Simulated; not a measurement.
`[SiH3]C(Cl)(Cl)[TeH]` + `N=C([SiH3])[SiH3]` → `N=C([SiH3])[TeH]` + `[SiH3]C([SiH3])(Cl)Cl`  (redistribution)

Computed with an electronic-structure code on PBE0-D4/def2-TZVP structures; ΔE is electronic, products minus reactants. CCSD(T)/CBS adds triple-zeta CCSD(T) − MP2 to the extrapolated MP2 energy (def2 sets, frozen cores). DFT in def2-TZVPP. def2 core potentials past Kr. For Te outer-core shells are correlated without core-valence functions, which leaves a few kJ/mol of doubt a bond. Each species was taken in one conformer, which may not be the lowest.

```
                species  PBE0-D4 energy (Eh)
 `[SiH3]C(Cl)(Cl)[TeH]`          -1518.00279
    `N=C([SiH3])[SiH3]`           -675.70624
     `N=C([SiH3])[TeH]`           -653.16908
`[SiH3]C([SiH3])(Cl)Cl`          -1540.55616
```

Problem. Work out ΔE.

Solution. ΔE = (-653.16908) + (-1540.55616) − (-1518.00279) − (-675.70624) = -0.01621 Eh = -10.2 kcal/mol. CCSD(T)/CBS gives -8.6 kcal/mol.

Largest T1 diagnostic among the species: 0.013.

Wall times of runs on species here: PBE0-D4/def2-TZVP vibrational analysis (2 runs), 3.5 to 4.6 min each. They ran on 2 to 4 threads of Arm Neoverse V1 or Intel Xeon Platinum 8375C. Shared hosts; development build.
